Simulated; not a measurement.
Results at the PBE0-D4/def2-TZVP geometry: LUMO energy (PBE/def2-TZVPP) -1.83 eV; HOMO energy (PBE/def2-TZVPP) -6.70 eV; size of the dipole moment (ωB97M-V/def2-TZVPP) 0.91 D.

Each molecule was computed in one conformer, which needn't be the lowest.

Which molecule gave them?
A. `CC(C)[O][GaH][Cl]`
B. `[Cl][GaH2]`
C. `C[N](C)[GaH][Br]`
D. `C[CH2][GaH][NH2]`

A. The others give `[Cl][GaH2]`: -2.62, -7.13, 1.95; `C[CH2][GaH][NH2]`: -1.06, -5.84, 0.69; `C[N](C)[GaH][Br]`: -1.60, -5.43, 2.40.

Wall-clock times of runs on species here: PBE0-D4/def2-TZVP vibrational analysis (2 runs), 6 s to 2.8 min each. They ran on 4 threads of Arm Neoverse V1 or Arm Neoverse V2. Shared hosts; development build.
